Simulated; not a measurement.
## A barrier at the coupled-cluster level

Start structure (C2H6O2Si, closed shell), relaxed at PBE0-D4/def2-TZVP:

```
11
angstrom
H 2.1548 -2.2535 0.0211
Si 1.3637 -1.3039 0.8347
C 0.2443 -0.3022 -0.3646
O -0.5217 0.5767 0.3000
C -1.3909 1.3744 -0.5063
O 0.2203 -0.4314 -1.5595
H 0.5052 -2.0264 1.8054
H 2.2518 -0.3625 1.5603
H -1.9281 2.0191 0.1850
H -2.0855 0.7413 -1.0597
H -0.8141 1.9685 -1.2162
```

The step: C₂H₆O₂Si (COC(=O)[SiH3]) → C₂H₆O₂Si (COC(O)=[SiH2]); bonds formed: H1–O6; bonds broken: H1–Si2. Basis: def2-TZVPP and def2-QZVPP; cores frozen in the correlated methods. Extrapolation: Hartree–Fock as exp(−7.88 √X), correlation as X^−2.97. Energies below are by CCSD(T) at an estimated basis limit (MP2 extrapolated from triple and quadruple zeta, plus CCSD(T) − MP2 in triple zeta).

**Question.** What are the electronic barrier and the energy of the step, from the start structure to the end structure? (Judge from chemistry; the value comes from the calculation.)

**Answer.** Computed: Barrier 2.658 eV; step energy 1.844 eV (uphill); reverse barrier, their difference, 0.814 eV. Barrier and step energy count from the start structure, the reverse barrier from the end structure.

The saddle point: One imaginary mode of 1323i cm⁻¹.
```tsv
pair	start (Å)	saddle (Å)	end (Å)
H1–O6	3.09	1.21	0.97
H1–Si2	1.48	1.88	2.73
```

Zero-point energy (harmonic, PBE0-D4): ZPE is 2.083 eV at the start and 2.015 eV at the saddle, so the barrier goes from 2.658 to 2.590 eV.

The T1 diagnostic stays at or below 0.021. The restricted Hartree–Fock reference is unstable towards an unrestricted one at one or more of these structures. The start structure is not quite a true minimum (one mode of 29i cm⁻¹).

For scale, one of the runs: CCSD(T)/def2-TZVPP, 250 basis functions, launched by `dft run in.yaml --threads 4 --pin off --events-out ev --progress --plain --max-ram 9574MiB`. Hardware: 4 CPU threads of an Arm Neoverse V2, shared host. Wall time 120 s; peak host memory 5.5 GiB.
